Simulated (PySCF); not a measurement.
Gas-phase reaction: Br₂ + 2 C₂F₄ = 2 CF₃Br + 2 CF

Computed with PySCF (xtb for GFN2) and rigid-rotor harmonic-oscillator thermochemistry at 1 bar. † marks an energy on the PBE0/def2-TZVP geometry and frequencies; other levels use their own. 6-31G* has spherical d functions here. Open shells (unrestricted): CF (multiplicity 2); the rest are closed-shell singlets. GFN2 has no spin-polarisation term. Spin-orbit splitting is ignored; it lowers the true energy and changes the entropy of CF. B3LYP is the form with VWN-RPA correlation. Br: all electrons, no relativistic terms.

```json
[
 {"level": "B3LYP/6-31G*", "ΔH°(298 K), kJ": "(withheld)"},
 {"level": "BLYP/def2-TZVP†", "ΔH°(298 K), kJ": "514"},
 {"level": "GFN2-xTB", "ΔH°(298 K), kJ": "925"},
 {"level": "M06-2X/def2-TZVP†", "ΔH°(298 K), kJ": "517"},
 {"level": "PBE0/def2-QZVP†", "ΔH°(298 K), kJ": "(withheld)"},
 {"level": "r2SCAN/def2-TZVP†", "ΔH°(298 K), kJ": "(withheld)"}
]
```

Q: Some entries are withheld; supply them.

A: 
- B3LYP/6-31G*, ΔH°(298 K), kJ: 506
- PBE0/def2-QZVP†, ΔH°(298 K), kJ: 534
- r2SCAN/def2-TZVP†, ΔH°(298 K), kJ: 502
